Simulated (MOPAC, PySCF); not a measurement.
[Zr(F)4(CH3OH)], neutral singlet in the gas phase. 

Cartesian coordinates (Å):
```xyz
11

Zr     0.1271    -0.0433    -0.0796
F      1.6907     0.7739    -0.8587
F     -0.1075    -1.8588    -0.6728
F      0.7368    -0.2773     1.7246
F     -1.5193     0.9132     0.2665
C     -0.1413     0.0848    -3.4604
O     -0.7033     0.5127    -2.2076
H     -0.4499    -0.9525    -3.7086
H      0.9563     0.1230    -3.3336
H     -0.4338     0.7784    -4.2750
H     -1.6733     0.6129    -2.2640
```
Charge 0, spin multiplicity 1.

All levels are single points at this geometry (BP86-D3(BJ)/def2-SVP); Pople sets use spherical d functions. Orbital energies aren't observables, and empty levels follow the basis.

```csv
level,HOMO (eV),LUMO (eV),gap (eV),dipole (D),"vertical IE, Delta-SCF (eV)"
B3LYP-D3(BJ)/def2-TZVP in PySCF,-9.76,-1.10,8.66,5.51,–
PBE-D3(BJ)/def2-TZVP in PySCF,-8.23,-1.70,6.52,5.31,–
TPSSh-D3(BJ)/def2-TZVP in PySCF,-9.09,-1.22,7.87,5.45,–
B3LYP/6-311+G** (LANL2DZ on Zr) in PySCF,-9.86,-1.81,8.05,5.57,–
B3LYP/6-31G* (LANL2DZ on Zr) in PySCF,-9.46,-1.12,8.34,5.46,12.03
B3LYP/LANL2DZ in PySCF,-9.73,-1.80,7.93,6.01,–
BP86/6-31G* (LANL2DZ on Zr) in PySCF,-8.01,-1.77,6.24,5.29,–
M06-2X/6-31G* (LANL2DZ on Zr) in PySCF,-11.51,-0.16,11.35,5.60,–
PBE/6-31G* (LANL2DZ on Zr) in PySCF,-7.89,-1.65,6.24,5.27,11.17
SVWN5/6-31G* (LANL2DZ on Zr) in PySCF,-8.01,-1.86,6.15,5.39,–
HF/6-31G* (LANL2DZ on Zr) in PySCF,-14.34,1.95,16.30,5.93,11.98
PM6 in MOPAC,-12.14,0.83,12.97,6.73,–
PM7 in MOPAC,-11.93,1.34,13.27,6.11,–
```
